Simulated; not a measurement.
Isolated molecules relaxed with PBE0-D4/def2-TZVP; ΔE leaves out vibrations. CCSD(T)/CBS adds triple-zeta CCSD(T) − MP2 to the extrapolated MP2 energy (def2 sets, frozen cores). DFT in def2-TZVPP. B3LYP here is the variant with VWN-RPA as its local correlation; programs differ in this. Each species was taken in one conformer, which may not be the lowest.

`NC([SiH3])[SiH2]Cl` + `CC(=O)O` → `CC(=O)O[SiH2]Cl` + `NC[SiH3]`  (ligand exchange at the Si–C bond)

**Question.** Is it downhill or uphill in electronic energy at CCSD(T)/CBS, and by how much? (Best estimate.)

**Answer.** The calculation gave: Downhill: ΔE = -20.7 kcal/mol.

**Question.** What do these levels give: PBE0-D4, B3LYP-D4, ωB97X-V, ωB97M-V, B3LYP, HF/def2-TZVPP, MP2/def2-TZVPP, CCSD/def2-TZVPP, CCSD(T)/def2-TZVPP, HF/def2-QZVPP, MP2/def2-QZVPP, HF/CBS(def2)? (An estimate is asked.)

**Answer.** The program gave: PBE0-D4 -17.9, B3LYP-D4 -19.9, ωB97X-V -20.3, ωB97M-V -20.1, B3LYP -21.9, HF/def2-TZVPP -25.8, MP2/def2-TZVPP -20.6, CCSD/def2-TZVPP -21.5, CCSD(T)/def2-TZVPP -20.7, HF/def2-QZVPP -26.3, MP2/def2-QZVPP -20.7, HF/CBS(def2) -26.3 kcal/mol.

Largest T1 diagnostic among the species: 0.015.

From PBE to PBE0 (25 % exact exchange), in def2-TZVPP and without D4, ΔE moves by −1.2 kcal/mol. In def2-TZVPP, CCSD(T) changes the Hartree–Fock value by +5.1 kcal/mol (the triples alone add +0.7 kcal/mol) and MP2 changes it by +5.3 kcal/mol.

Wall times of runs on species here (8 to 13 atoms): PBE0-D4/def2-TZVPP single point (4 runs), 1.1 to 5.5 s each; wB97X-V/def2-TZVPP single point (4 runs), 2.8 to 13 s each; MP2/def2-QZVPP single point (4 runs), 8.5 to 38 s each; CCSD(T)/def2-TZVPP single point (4 runs), 15 s to 15 min each. They ran on 2 to 4 threads of Arm Neoverse V1 or Arm Neoverse V2 (where recorded). Some hosts were shared with other jobs. The program was a development build.
